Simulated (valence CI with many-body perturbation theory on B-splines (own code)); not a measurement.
## Fm36+: magnetic and hyperfine properties of the levels

Computed by relativistic CI+MBPT: four valence electrons over a frozen Dirac-Fock core [Kr] 4d10 4f14, a basis of 11 s, 11 p, 9 d, 7 f, 5 g, 2 h, 1 i functions for each j, with the one-electron correlation potential Σ1 (screened to all orders), the two-electron term Σ2, the three-electron term Σ3, Breit, model QED; selected single and double excitations, second order for the rest (own B-spline code, finite nucleus).

The last digits are not significant, and no measured levels were compared; by estimate large intervals hold to a few tenths of a per cent, small ones and those within an open d or f shell to about a per cent. The list stops below the first excitations out of the core.

A/g_I is the dipole constant over the nuclear g factor μ/I (μ in nuclear magnetons, uniformly magnetised nucleus), B/Q the quadrupole constant per barn. Both hold the static response of the core; the bare values leave it out. Large factors of s and p1/2 electrons are usually good to 5 to 10 %; those of open d and f shells near neutrality can be off by tens of per cent, and small factors of p3/2, d and f electrons come from cancelling terms and can be off by a factor of two or in sign, in half-filled shells by more. B is blank for J = 1/2, where it vanishes, and for nearly pure S terms. Energies count from the lowest level. Levels with J = 0 are left out.

Levels are named by their leading jj configuration (3d3/2^4 stands for four electrons in 3d with j = 3/2), which in mixed levels can hold well under half, so a name can repeat and another be missing.

| Level | E (eV) | g | A/g_I (MHz) | A/g_I bare | B/Q (MHz/b) | B/Q bare |
| --- | --- | --- | --- | --- | --- | --- |
| (5s^2 5p1/2 5p3/2) J=1 | 120.63 | 1.498 | -161000 | -157000 | 54400 | 51800 |
| (5s^2 5p1/2 5p3/2) J=2 | 123.63 | 1.171 | 253000 | 242000 | 99600 | 94800 |
| (5s 5p1/2^2 5p3/2) J=2 | 204.51 | 1.534 | 634000 | 608000 | 102000 | 97000 |
| (5s 5p1/2^2 5p3/2) J=1 | 214.46 | 1.111 | -533000 | -515000 | 66100 | 63100 |
| (5s^2 5p3/2^2) J=2 | 246.66 | 1.323 | 46800 | 43200 | 9060 | 8680 |

The calculation behind this needed 1.7 min (wall time) on one thread of Arm Neoverse V2. The host was shared with other jobs, which can slow a run.
